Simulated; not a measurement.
Born–Oppenheimer molecular dynamics of a periodic cell of 12 atoms, N (contents 6 N2, density as packed 0.62 g/cm³ with natural masses). It goes on from the last frame of an earlier run, with new velocities.

Method: DFT r2SCAN-D3(BJ), scalar-relativistic, plane waves, PAW. Settings: accuracy low, cutoff 500 eV, k mesh 1x1x1, fermi-dirac smearing 0.05 eV, no spin polarisation.

* ensemble: NVT, Langevin thermostat
* time step: 4.5 fs
* steps asked: 30
* set temperature: 250 K
* friction: 0.01 /fs
* seed: 102201

First frame:

```xyz
12
Lattice="7.6767 0.0000 0.0000 0.0000 7.6767 0.0000 0.0000 0.0000 7.6767" Properties=species:S:1:pos:R:3
N 6.812 5.768 0.422
N 6.845 4.680 0.314
N 2.215 5.292 5.912
N 3.042 4.604 6.096
N 6.437 5.676 4.293
N 6.139 6.292 3.440
N 4.882 0.814 1.519
N 5.851 1.290 1.507
N 5.516 1.466 5.431
N 4.572 1.490 4.877
N 1.573 1.315 3.166
N 1.621 2.355 2.789
```

Problem. What does the run give?

Solution. The calculation hadn't finished when its time ran out.

```json
{
 "steps done": "22",
 "time covered": "99 fs",
 "mean temperature over the second half": "4447793 K",
 "spread of the potential energy over the second half": "4300.2 meV per atom",
 "mean potential energy of the second half above the start": "6051.0 meV per atom"
}
```

The temperature shot up to 1.1e+07 K, far beyond the bath's, so the integration failed: the time step of 4.5 fs is too long for the fastest motions that this run met, and the later frames carry no physical meaning.

Problem. What happens to the structure?

Solution. Mean squared displacements from the first frame to the last, about the centre of mass: N 1133.65 Å². This is one draw of velocities; another would differ in detail.

Problem. How do temperature and energy run in time?

Solution. 
```tsv
time (fs)	T (K)	potential energy less start (eV)
0.0	229	0.000
4.5	381	0.683
9.0	346	3.585
13.5	1282	2.687
18.0	50672	22.390
22.5	226475	18.087
27.0	204016	21.603
31.5	181555	24.163
36.0	161045	26.447
40.5	183962	43.551
45.0	344457	50.578
49.5	438859	48.188
54.0	400627	39.547
58.5	377833	39.165
63.0	358662	48.544
67.5	364462	64.660
72.0	455401	66.985
76.5	3405809	239.193
81.0	11402738	53.826
85.5	10331923	53.769
90.0	9412905	74.253
94.5	8584904	73.795
99.0	7839388	69.425
```

Run time: 22 min on 1 thread of Arm Neoverse V1, with other jobs on the host, peak memory 0.86 GiB.
